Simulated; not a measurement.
The thorium ion Th4+, [Rn]. Calculated with a radial shooting solver on a logarithmic mesh with Libxc functionals: non-relativistic Kohn-Sham, exchange-only LDA, spin-polarised, spherical densities, point nucleus. Every spin shell is full or empty, so the densities are truly spherical. Functionals are evaluated on that one density, not self-consistently. Rank these exchange functionals by their error against the exact value of the orbitals, and give that value: LDA, B88, PBE, PBEsol, revPBE, WC, AM05, EV93, APBE, TPSS, revTPSS, SCAN, TASK.

Answer. Exact: -414.569 hartree. From best to worst, with 100 (|E| - |E exact|)/|E exact| (equal figures are ties): SCAN 0.00, B88 +0.02, APBE +0.18, revPBE -0.30, PBE -0.38, TPSS -0.50, EV93 -0.59, WC -0.63, revTPSS -0.93, PBEsol -1.76, TASK -1.77, AM05 -3.48, LDA -3.66.

The run behind this took 0.42 s of wall time on one thread (processor not recorded).
